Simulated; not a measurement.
Reactions of H6N2Sn, SMILES `[NH2][SnH2][NH2]`.

Program: an electronic-structure code. Geometries: PBE0-D4/def2-TZVP. ΔE: electronic, gas phase. CCSD(T)/CBS adds triple-zeta CCSD(T) − MP2 to the extrapolated MP2 energy (def2 sets, frozen cores). This one scheme is used for every species, atoms too. Functionals use def2-TZVPP. No spin–orbit coupling; open shells (•) take unrestricted orbitals. Spin–orbit coupling would lower the free atoms: strongly for Sn. Elements past krypton have def2 core potentials. Bonds to Br, In, Sn are less sure, by a few kJ/mol each and by 10 to 20 or more in all where they break to atoms, as the def2 sets lack core-valence functions. Scalar relativity is left out up to krypton. Each species was taken in one conformer, which may not be the lowest.

```json
{"reaction": "`[NH2][SnH2][NH2]` + `BCOC#N` → `[BH2][SnH2][NH2]` + `N#COCN`", "HF/CBS(def2) (kJ/mol)": "53", "MP2/CBS(def2) (kJ/mol)": "58", "r2SCAN-D4 (kJ/mol)": "47", "ωB97M-V (kJ/mol)": "51", "CCSD(T)/CBS(def2) (kJ/mol)": "53"}
{"reaction": "`[NH2][SnH2][NH2]` + `C#COC[SiH3]` → `C#C[O][SnH2][NH2]` + `NC[SiH3]`", "HF/CBS(def2) (kJ/mol)": "-74", "MP2/CBS(def2) (kJ/mol)": "-74", "r2SCAN-D4 (kJ/mol)": "-75", "ωB97M-V (kJ/mol)": "-72", "CCSD(T)/CBS(def2) (kJ/mol)": "-71"}
{"reaction": "`[NH2][SnH2][NH2]` → 6 H• + 2 N• + Sn•", "HF/CBS(def2) (kJ/mol)": "1699", "MP2/CBS(def2) (kJ/mol)": "2627", "r2SCAN-D4 (kJ/mol)": "2588", "ωB97M-V (kJ/mol)": "2627", "CCSD(T)/CBS(def2) (kJ/mol)": "2642"}
{"reaction": "`[NH2][SnH2][NH2]` + `CB(C)C[SiH3]` → `[NH2][SnH2][CH2][SiH3]` + `CB(C)N`", "HF/CBS(def2) (kJ/mol)": "-102", "MP2/CBS(def2) (kJ/mol)": "-107", "r2SCAN-D4 (kJ/mol)": "-104", "ωB97M-V (kJ/mol)": "-107", "CCSD(T)/CBS(def2) (kJ/mol)": "-107"}
{"reaction": "`[NH2][SnH2][NH2]` + HBr → `[NH2][SnH2][Br]` + NH₃", "HF/CBS(def2) (kJ/mol)": "-127", "MP2/CBS(def2) (kJ/mol)": "-117", "r2SCAN-D4 (kJ/mol)": "-115", "ωB97M-V (kJ/mol)": "-113", "CCSD(T)/CBS(def2) (kJ/mol)": "-113"}
{"reaction": "`[NH2][SnH2][NH2]` + `[F][AlH][Br]` → `[NH2][SnH3]` + `[NH2][Al]([F])[Br]`", "HF/CBS(def2) (kJ/mol)": "-97", "MP2/CBS(def2) (kJ/mol)": "-88", "r2SCAN-D4 (kJ/mol)": "-97", "ωB97M-V (kJ/mol)": "-94", "CCSD(T)/CBS(def2) (kJ/mol)": "-88"}
{"reaction": "`[NH2][SnH2][NH2]` + `[Br][InH2]` → `[NH2][SnH2][Br]` + `[NH2][InH2]`", "HF/CBS(def2) (kJ/mol)": "25", "MP2/CBS(def2) (kJ/mol)": "13", "r2SCAN-D4 (kJ/mol)": "17", "ωB97M-V (kJ/mol)": "16", "CCSD(T)/CBS(def2) (kJ/mol)": "15"}
{"reaction": "`[NH2][SnH2][NH2]` + H₂ → `[NH2][SnH3]` + NH₃", "HF/CBS(def2) (kJ/mol)": "-37", "MP2/CBS(def2) (kJ/mol)": "-7", "r2SCAN-D4 (kJ/mol)": "-19", "ωB97M-V (kJ/mol)": "-23", "CCSD(T)/CBS(def2) (kJ/mol)": "-15"}
{"reaction": "`[NH2][SnH2][NH2]` + `[SiH3]OB(Cl)Cl` → `[NH2][SnH2][Cl]` + `NB(Cl)O[SiH3]`", "HF/CBS(def2) (kJ/mol)": "-155", "MP2/CBS(def2) (kJ/mol)": "-128", "r2SCAN-D4 (kJ/mol)": "-135", "ωB97M-V (kJ/mol)": "-134", "CCSD(T)/CBS(def2) (kJ/mol)": "-130"}
{"reaction": "`[NH2][SnH2][NH2]` + `O[SiH2]S[SiH2]F` → `[NH2][SnH2][OH]` + `N[SiH2]S[SiH2]F`", "HF/CBS(def2) (kJ/mol)": "20", "MP2/CBS(def2) (kJ/mol)": "17", "r2SCAN-D4 (kJ/mol)": "16", "ωB97M-V (kJ/mol)": "17", "CCSD(T)/CBS(def2) (kJ/mol)": "17"}
```

Largest T1 diagnostic: 0.016, for `[NH2][InH2]`.

Wall times of runs on species here (2 to 16 atoms): PBE0-D4/def2-TZVPP single point (25 runs), 0.05 to 5.5 s each on 2 to 4 threads; r2SCAN-D4/def2-TZVPP single point (25 runs), 0.2 to 7 s each on 2 to 4 threads; B97M-V/def2-TZVPP single point (21 runs), 0.15 to 13 s each on 2 to 4 threads; PBE0-D4/def2-TZVP relaxation (25 runs), 0.15 s to 3.1 min each on 2 to 4 threads; CCSD(T)/def2-TZVPP single point (25 runs), 0.1 s to 19 min each on 2 to 4 threads, plus one NVIDIA H100 GPU for one of the runs; PBE0-D4/def2-TZVP vibrational analysis (21 runs), 0.15 s to 4.9 min each on 2 to 4 threads. They ran on various AMD EPYC, Arm Neoverse and Intel Xeon processors (where recorded). Some hosts and some GPUs were shared, so the times are rough. The program was a development build.
